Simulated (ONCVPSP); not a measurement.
## Logarithmic derivatives: No, ONCV

ONCVPSP 4.0.1 input, shortened (lines: element, Z, core and valence counts, functional; n l f; lmax; l rc ep ncon nbas qcut; lloc lpopt rc5 dvloc0; l nproj debl; icmod fcfact rcfact), PBE, fully relativistic:

```
  No 102.00   13    4        4      upf
    1    0    2.00
    2    0    2.00
    2    1    6.00
    3    0    2.00
    3    1    6.00
    3    2   10.00
    4    0    2.00
    4    1    6.00
    4    2   10.00
    4    3   14.00
    5    0    2.00
    5    1    6.00
    5    2   10.00
    5    3   14.00
    6    0    2.00
    6    1    6.00
    7    0    1.00
    3
    0    2.25    0.00    5   10    5.20
    1    2.25    0.00    5    9    7.70
    2    2.05    0.03    4    8    4.70
    3    0.90    0.00    4    7   10.90
    4    2    0.85    2.00
    0    2    2.00
    1    3    2.80
    2    2    1.50
    3    2    3.60
    3    4.25    1.40
```

Open shells are filled in proportion to 2j + 1.

In the d channel the program set the typed energies aside and used 0.050, 1.550 Ha (j = l + 1/2; the other j can differ).

The phase is arctan(r·R′/R) of the radial function R(r), unwrapped; energies in Ha, scanned from -4 to 5 Ha. A pole is an energy at which the radial function vanishes at the test radius. The pseudo phase is shifted by a multiple of π to meet the all-electron one at the reference energy, and phase errors are pseudo minus all-electron; the curves can meet again beyond the range given. Levels narrower than the energy grid can be missing from the lists of poles. Where the grid stepped over a known ghost or core level, its pole and its step of π were put in at the level’s energy.

Q: For each channel, where are the poles, and over which energies does the pseudopotential scatter like the atom?

A:

```
channel  radius (bohr)  reference energy (Ha)  poles, all-electron       poles, pseudo  unbroken range about the reference energy with phases within 0.05 rad  phase error 1 Ha above the reference energy (rad)
      s           2.29                  -0.36          -2.50, 2.61  -3.08, -2.50, 2.58                                                            -3.1 to 4.4                                             -0.000
   p3/2           2.29                  -1.07          -0.63, 4.62         -0.63, 4.62                                                        the whole range                                             -0.000
   p1/2           2.29                  -1.68          -1.49, 3.46         -1.49, 3.46                                                        the whole range                                             -0.000
   d5/2           2.08                   0.05                 1.63          1.63, 4.56                                                              below 3.5                                             -0.000
   d3/2           2.08                   0.05                 1.42                1.42                                                              below 3.5                                             -0.000
   f7/2           0.92                  -0.43                 none                none                                                        the whole range                                             -0.000
   f5/2           0.92                  -0.51                 none                none                                                        the whole range                                             -0.000
```

Note: ghosts flagged at negative energy: s at -83.7 eV; GHOST(+) flagged for d5/2 at 124.0 eV, d3/2 at 134.5 eV, p3/2 at 172.2 eV, p1/2 at 282.1 eV. A true bound ghost makes a file unfit for plane-wave use.

Phases in the d3/2 channel:

```
E (Ha)  all-electron  pseudo
 -3.98         1.346   1.345
 -3.50         1.324   1.323
 -3.02         1.294   1.294
 -2.54         1.252   1.252
 -2.06         1.188   1.187
 -1.58         1.074   1.073
 -1.10         0.821   0.821
 -0.62         0.093   0.093
 -0.14        -0.909  -0.909
  0.34        -1.297  -1.297
  0.82        -1.458  -1.458
  1.30        -1.553  -1.553
  1.78        -1.624  -1.624
  2.26        -1.694  -1.694
  2.74        -1.780  -1.783
  3.22        -1.924  -1.940
  3.70        -2.276  -2.415
  4.18        -3.362  -3.892
  4.66        -4.167  -4.475
```

Time and hardware: the ONCVPSP run behind this took 10 s of wall time on one thread (processor not recorded).
